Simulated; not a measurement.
Results at the PBE0-D4/def2-TZVP geometry: size of the dipole moment (B3LYP/def2-TZVPP) 0.35 D; LUMO energy (ωB97M-V/def2-TZVPP) 1.18 eV; size of the dipole moment (PBE/def2-TZVPP) 0.26 D.

Each molecule was computed in one conformer, which needn't be the lowest.

(1) Which molecule gave them?
A. `[CH3][W-3]1234([C]#[O+])([C]#[O+])([C]#[O+])[C@@H]5[C@H]1[C@H]2[C@@]3([SiH3])[C@@H]54`
B. `C[N](C)[Ti]1234([OH])([N](C)C)[C@H]5[C@@H]1[C@@H]2[C@@H]3[C@H]54`
C. `CC[C@]12[C@H]3[C@H]4[C@H]5[C@@H]1[Sc]4532([CH3])[OH]`
D. `C[C@@]12[C@H]3[C@H]4[C@H]5[C@@H]1[Zr]4532([NH2])([NH2])[NH2]`

Answers

(1) D. The others give `[CH3][W-3]1234([C]#[O+])([C]#[O+])([C]#[O+])[C@@H]5[C@H]1[C@H]2[C@@]3([SiH3])[C@@H]54`: 4.13, 0.65, 3.95; `CC[C@]12[C@H]3[C@H]4[C@H]5[C@@H]1[Sc]4532([CH3])[OH]`: 2.12, 0.61, 2.06; `C[N](C)[Ti]1234([OH])([N](C)C)[C@H]5[C@@H]1[C@@H]2[C@@H]3[C@H]54`: 1.61, 1.21, 1.73.

B3LYP here is the variant with VWN-RPA as its local correlation; programs differ in this.

Wall-clock times of runs on species here: PBE0-D4/def2-TZVP relaxation (4 runs), 58 s to 3.2 min each. They ran on one NVIDIA H100 GPU, with 4 to 11 threads of AMD EPYC 7R13 (where recorded). Some shared hosts and GPUs; development build.
